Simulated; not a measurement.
Effect of the nuclear size on the bohrium ion Bh+, [Rn] 5f14 6d4 7s2. Calculated with a radial shooting solver on a logarithmic mesh with Libxc functionals: Dirac Kohn-Sham, relativistic LDA (MacDonald-Vosko exchange, VWN5 correlation), spin-unpolarised, spherical densities, finite nucleus; open shells are shared between the two j in proportion to 2j + 1; Fermi nuclear charge, rms radius 5.97 fm. The rms radius is varied about that value; shifts are against it.

rms radius (fm)  total energy shift (eV)  density at nucleus (e/bohr^3)  1s1/2 shift (meV)  2s1/2 shift (meV)  6s1/2 shift (meV)  6p1/2 shift (meV)  7s1/2 shift (meV)  6d5/2 shift (meV)  7p1/2 (empty) shift (meV)
5.3282                              -321                      2.412e+07            -117000             -23300              -98.1              -6.46              -10.4               4.99                       1.08
5.4476                              -262                      2.368e+07             -95200             -19000              -80.1              -5.28              -8.48               4.07                      0.880
5.9733                                 0                      2.196e+07              0.000              0.000              0.000              0.000              0.000              0.000                      0.000
6.2063                               118                      2.128e+07              42700               8540               35.9               2.39               3.80              -1.83                     -0.393
7.3233                               693                      1.857e+07             252000              50200                211               14.2               22.3              -10.8                      -2.30

Slopes of the eigenvalues against <r^2> in GHz/fm^2, as finite differences over the two radii next to the reference (eigenvalue slopes, not the field-shift constants of lines): 1s1/2 3770000, 2s1/2 754000, 6s1/2 3170, 6p1/2 210, 7s1/2 336, 6d5/2 -161, 7p1/2 (empty) -34.8.

Cost: 5 timed runs behind this needed 0.24 s of wall time each, on one thread (processor not recorded).
